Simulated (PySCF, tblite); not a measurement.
Isomers of C5H14OP2, one GFN2-xTB conformer each. Single-point energies are computed at PBE0/pcSseg-1 (PySCF, gas phase, no added dispersion term), electronic only.

Question: Rank them by PBE0/pcSseg-1 energy, lowest first (kJ/mol).
A. `[CH3:1][C:2]([CH3:3])([CH3:4])[P@:5]([CH3:6])(=[O:7])[PH2:8]` with C2–P5–P8–H -170° and 98°
B. `[CH3:1][CH2:2][P:3]([CH3:4])[CH2:5][P@@H:6]([CH3:7])=[O:8]` with C1–C2–P3–C4 -176°, C2–P3–C5–P6 -34°, P3–C5–P6–C7 179°

Answer: A (0.0), B (12.5).

GFN2-xTB itself gives, in the same order: 0.0, 51.8. Both levels put the same isomer lowest.

Question: Which frontier levels, dipoles and rotational constants go with these structures?

Answer: 
```tsv
SMILES	HOMO (eV, PBE0/pcSseg-1)	LUMO (eV)	dipole (D)	A, B, C (MHz)
CC(C)(C)[P@](C)(=O)P	-7.03	0.27	3.01	1732, 1197, 1062
CCP(C)C[P@@H](C)=O	-6.49	0.76	2.88	1923, 945.8, 817.5
```

Question: What happens when harmonic zero-point energies from GFN2-xTB frequencies are added?

Answer: 
```tsv
SMILES	ZPE (kJ/mol)	electronic (kJ/mol)	with ZPE (kJ/mol)
CC(C)(C)[P@](C)(=O)P	470.4	0.0	0.0
CCP(C)C[P@@H](C)=O	472.4	12.5	14.5
```

The zero-point energies span 2.0 kJ/mol. The order is unchanged.

Question: As an exercise, what shares would exp(−E/RT) give at 2000 K from these electronic energies alone (no entropy, no degeneracies)?

Answer: RT = 16.629 kJ/mol: CC(C)(C)[P@](C)(=O)P 67.9 %, CCP(C)C[P@@H](C)=O 32.1 %.

Wall-clock times with 22 atoms in the input, where recorded: PBE0/pcSseg-1 NMR shielding in PySCF (2 runs), 49 to 53 s each. They ran on one thread of Arm Neoverse V1 (where recorded). Each time covers all that its run computed. Some hosts were shared with other jobs, which can slow a run.
